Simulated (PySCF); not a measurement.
## Nuclear quadrupole coupling in Cu(IMe)I

Compound: Cu(IMe)I, C5H8CuIN2 (singlet state).
Structure used (PBE0-D3(BJ)/def2-SVP), in Å, numbered top down from 1:
```
atom  x, y, z in Å
Cu1    0.140   -0.132   -2.356
C2     0.029   -0.038   -0.458
N3     0.665    0.834    0.361
C4     1.574    1.855   -0.109
C5     0.330    0.620    1.680
C6    -0.545   -0.420    1.691
N7    -0.712   -0.804    0.378
C8    -1.562   -1.885   -0.067
H9     1.198    2.857    0.146
H10    2.572    1.717    0.330
H11    1.646    1.765   -1.201
H12    0.733    1.217    2.494
H13   -1.052   -0.911    2.517
H14   -1.483   -1.948   -1.160
H15   -1.238   -2.839    0.373
H16   -2.609   -1.693    0.208
I17    0.285   -0.195   -4.768
```

Field gradients from the PBE0/pcSseg-1 (pcSseg-2 on Cu, def2-TZVP on I) density (PySCF, non-relativistic but for the core potentials past Kr), principal values in atomic units, ordered |Vxx| ≤ |Vyy| ≤ |Vzz|:

```json
{"atom": "Cu1", "Vxx": "0.5731", "Vyy": "0.5826", "Vzz": "-1.1558"}
{"atom": "N3", "Vxx": "0.1976", "Vyy": "0.3325", "Vzz": "-0.5301"}
{"atom": "N7", "Vxx": "0.1978", "Vyy": "0.3331", "Vzz": "-0.5308"}
```

Find the asymmetry η = (Vxx − Vyy)/Vzz and the couplings χ = eQV/h (234.96 MHz × Q in barn × V in au), with Q(63Cu) = −0.22 b, Q(14N) = 0.02044 b.

```
atom               environment  nucleus     η  χzz (MHz)  χxx (MHz)  χyy (MHz)
 Cu1  copper bonded to C and I     63Cu  0.01      59.74     -29.63     -30.12
  N3    nitrogen bonded to 3 C      14N  0.25     -2.546      0.949      1.597
  N7    nitrogen bonded to 3 C      14N  0.25     -2.549      0.950      1.600
```

The gradient is axial or nearly so (η below 0.05) at Cu1. The tensor is traceless: Vxx + Vyy + Vzz = 0.

What is Vzz at N7 in SI units (1 au = 9.71736 × 10²¹ V/m²)?

-0.5308 au = -5.158 × 10²¹ V/m².

What couplings would deuterons (Q(2H) = 0.00286 b) have in place of the hydrogens, at this geometry?

```
atom  bonded to  bond length (Å)  Vzz (au)     η  χzz (kHz)
  H9         C4            1.100    0.2844  0.07        191
 H10         C4            1.099    0.2850  0.07        192
 H11         C4            1.098    0.2806  0.08        189
 H12         C5            1.087    0.3121  0.11        210
 H13         C6            1.087    0.3126  0.11        210
 H14         C8            1.098    0.2814  0.08        189
 H15         C8            1.100    0.2846  0.07        191
 H16         C8            1.100    0.2845  0.07        191
```

Isolated species at its PBE0-D3(BJ)/def2-SVP geometry, gas phase. Atoms past krypton carry effective core potentials; spin–orbit coupling is left out. These gradients aren't converged with respect to the basis. Field gradients at transition-metal nuclei can change strongly with the functional.

These values come from a run that also computed NMR shieldings. On an Arm Neoverse V2 with one thread, shared host with 32 logical CPUs at a one-minute load of 17, this took 1.9 min (grids of density and orbitals included) and 1.5 GiB of memory at its peak.
